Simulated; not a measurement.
Species: CH$_{6}$Si$_{2}$, SMILES `[SiH3][C][SiH3]` (charge 0, multiplicity 3).

**Question.** Give a relaxed geometry from the program with PBE0-D3(BJ)/def2-TZVP.

**Answer.** Several could match; the one computed here: the end point of this relaxation (other conformers can exist; outside a Z-matrix the atoms follow the SMILES, hydrogens last).
Z-matrix (Å, degrees):
```
C
Si 1 1.8180
H 2 1.4885 1 110.19
H 2 1.4885 3 108.75 1 120.86
H 2 1.4885 3 108.75 4 118.28
Si 1 1.8180 5 148.97 2 179.81
H 6 1.4885 1 110.19 5 146.71
H 6 1.4885 7 108.75 1 120.86
H 6 1.4885 7 108.75 8 118.28
```
